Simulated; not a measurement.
Reactions of C6H5BF6O3, SMILES `C[B-]1(O)OC(C(F)(F)F)=CC(C(F)(F)F)=[O+]1`.

Computed with an electronic-structure code on PBE0-D4/def2-TZVP structures; ΔE is electronic, products minus reactants. CBS: MP2 limit from def2 TZ/QZ plus the TZ coupled-cluster correction, frozen cores. This one scheme is used for every species, atoms too. For atomizations the MP2-based limit and the directly extrapolated one differ by several kJ/mol either way, and by 10 to 25 for some Ge, Se and Sn compounds, so smaller differences from it don't rank the levels. DFT in def2-TZVPP. Open shells (•) are unrestricted, without spin–orbit coupling. Spin–orbit coupling would lower the free atoms: a little for B, C, F, O. def2 core potentials past Kr. For Sn outer-core shells are correlated without core-valence functions, so the limit isn't a true one: a few kJ/mol of doubt a bond, and 10 to 20 or more in all where bonds break to atoms. One conformer a species, not always the lowest.

```csv
reaction,ωB97M-V (eV)
`C[B-]1(O)OC(C(F)(F)F)=CC(C(F)(F)F)=[O+]1` + H₂O → `O[B-]1(O)OC(C(F)(F)F)=CC(C(F)(F)F)=[O+]1` + CH₄,-1.20
`C[B-]1(O)OC(C(F)(F)F)=CC(C(F)(F)F)=[O+]1` → B• + 6 C• + 6 F• + 5 H• + 3 O•,98.75
`C[B-]1(O)OC(C(F)(F)F)=CC(C(F)(F)F)=[O+]1` + H–F → `O[B-]1(F)OC(C(F)(F)F)=CC(C(F)(F)F)=[O+]1` + CH₄,-1.62
`C[B-]1(O)OC(C(F)(F)F)=CC(C(F)(F)F)=[O+]1` + HCl → `O[B-]1(Cl)OC(C(F)(F)F)=CC(C(F)(F)F)=[O+]1` + CH₄,-0.99
`C[B-]1(O)OC(C(F)(F)F)=CC(C(F)(F)F)=[O+]1` + HCl → `C[B-]1(Cl)OC(C(F)(F)F)=CC(C(F)(F)F)=[O+]1` + H₂O,0.08
`C[B-]1(O)OC(C(F)(F)F)=CC(C(F)(F)F)=[O+]1` + `[OH][Sn][Cl]` → `FC(F)(F)C1=CC(C(F)(F)F)=[O+][Sn-]([Cl])[O]1` + `CB(O)O`,-1.12
`C[B-]1(O)OC(C(F)(F)F)=CC(C(F)(F)F)=[O+]1` + H–F → `C[B-]1(F)OC(C(F)(F)F)=CC(C(F)(F)F)=[O+]1` + H₂O,-0.49
`C[B-]1(O)OC(C(F)(F)F)=CC(C(F)(F)F)=[O+]1` + `[OH][Al]([OH])[Cl]` → `[OH][Al-]1([Cl])[O]C(C(F)(F)F)=CC(C(F)(F)F)=[O+]1` + `CB(O)O`,-1.39
```

(1) Give the CCSD(T)/CBS values in the same order. (An estimate is asked.)

Largest T1 diagnostic: 0.017, for `[OH][Sn][Cl]`.

Results:

(1) Computed: -1.13, 97.91, -1.53, -0.96, 0.02, -1.15, -0.47, -1.38 eV.

Wall-clock times of runs on species here (2 to 21 atoms): PBE0-D4/def2-TZVPP single point (15 runs), 0.15 to 18 s each on 2 to 11 threads, plus one NVIDIA H100 GPU for 8 of the runs; CCSD(T)/def2-TZVPP single point (15 runs), 0.25 s to 2.1 min each on 2 to 11 threads, plus one NVIDIA H100 GPU for 10 of the runs. They ran on AMD EPYC 7R13 or Arm Neoverse V2 (where recorded). Some hosts and some GPUs were shared with other jobs. The program was a development build.
